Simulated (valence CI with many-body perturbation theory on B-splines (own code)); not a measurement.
# Mc LXXXIV: one-electron terms

Method: configuration interaction combined with many-body perturbation theory (CI+MBPT): four valence electrons over a frozen Dirac-Fock core [Ar] 3d10, radial functions for each j: 11 s, 11 p, 9 d, 7 f, 5 g, 2 h, 1 i, with the one-electron correlation potential Σ1, the two-electron term Σ2, the three-electron term Σ3, Breit, model QED; selected CI, second order for the rest (own B-spline code, finite nucleus).

The last digits are not significant, and no measured levels were compared; by estimate large intervals hold to a few tenths of a per cent, small ones and those within an open d or f shell to about a per cent. The start configuration was taken from a lighter ion of the sequence.

These are the spectroscopic orbitals of the CI (the correlating ones are not listed), shaped by the core and the other valence electrons. h is the expectation value of the core's Dirac-Fock operator, without the valence repulsion; Σ1 is computed up to l = 3 at one energy for each symmetry, that of its lowest orbital but kept below the first core excitation, so for empty shells it is not the orbital's own correlation shift; Breit and QED include the response of the core.

| Orbital | h (hartree) | Σ1 (cm⁻¹) | Breit (cm⁻¹) | QED (cm⁻¹) | ⟨r⟩ (bohr) |
| --- | --- | --- | --- | --- | --- |
| 4s1/2 | -326.39 | -20620 | 106248 | 72302 | 0.2011 |
| 5s1/2 | -195.33 | -7392 | 46829 | 33389 | 0.3378 |
| 6s1/2 | -129.86 | -3589 | 24280 | 17914 | 0.5108 |
| 7s1/2 | -92.514 | -2046 | 14400 | 10729 | 0.7190 |
| 4p1/2 | -318.55 | -23569 | 165653 | 19285 | 0.1951 |
| 5p1/2 | -191.49 | -8507 | 74079 | 8891 | 0.3340 |
| 6p1/2 | -127.73 | -4178 | 38074 | 4812 | 0.5086 |
| 7p1/2 | -91.212 | -2395 | 22729 | 2894 | 0.7187 |
| 4p3/2 | -275.85 | -15268 | 64789 | 18550 | 0.2279 |
| 5p3/2 | -171.13 | -6334 | 30623 | 8989 | 0.3758 |
| 6p3/2 | -116.46 | -3305 | 20289 | 5024 | 0.5594 |
| 7p3/2 | -84.341 | -1961 | 12410 | 3089 | 0.7786 |
| 4d3/2 | -264.76 | -19453 | 62621 | -814 | 0.2145 |
| 5d3/2 | -165.73 | -7776 | 30053 | -207 | 0.3655 |
| 6d3/2 | -113.44 | -4012 | 16767 | -64.4 | 0.5521 |
| 4d5/2 | -257.3 | -16773 | 40991 | 2056 | 0.2222 |
| 5d5/2 | -162.03 | -6649 | 18844 | 1166 | 0.3750 |
| 6d5/2 | -111.34 | -3429 | 10646 | 703 | 0.5635 |
| 4f5/2 | -246.27 | -17897 | 31275 | -2199 | 0.1957 |
| 5f5/2 | -157.03 | -5938 | 13267 | -1046 | 0.3523 |
| 4f7/2 | -243.81 | -15813 | 15902 | -530 | 0.1992 |
| 5f7/2 | -155.7 | -5305 | 6832 | -202 | 0.3564 |
| 5g7/2 | -152.91 |  | 2010 | -335 | 0.3182 |
| 5g9/2 | -152.28 |  | 530 | 69.5 | 0.3204 |

Among the shells of the start configuration 4s2 4p2, Σ1 is largest in size for 4p1/2, where it is 0.034 % of h.

Lowest root of each symmetry, sizes in configuration state functions:

```
J  Parity  Roots  Reference  Variational  Second order  Change by selected CI (cm⁻¹)  Change by second order (cm⁻¹)
0    even      8         39        16176         49747                        -16098                             -1
1    even     12         80        39994        181379                        -13152                             -6
2    even     18        114        39989        254629                        -13716                            -39
3    even     13         99        40000        261879                        -18815                            -68
4    even      8         82        39995        284365                        -20695                            -40
5    even      2         47        24880        176430                        -13350                            -22
0     odd      5         23        12084         57636                        -14251                             -3
1     odd     10         60        36287        134993                        -16661                             -2
2     odd     12         71        39994        210412                        -14875                            -14
3     odd      9         60        39999        248094                        -17462                            -38
4     odd      3         39        31074        215361                        -25583                            -12
5     odd      1         18        27451        189995                        -21162                            -40
```

The calculation behind this took 6 min of wall time on one thread of Intel Xeon Platinum 8488C (Sapphire Rapids). The host was shared, so the time is rough.
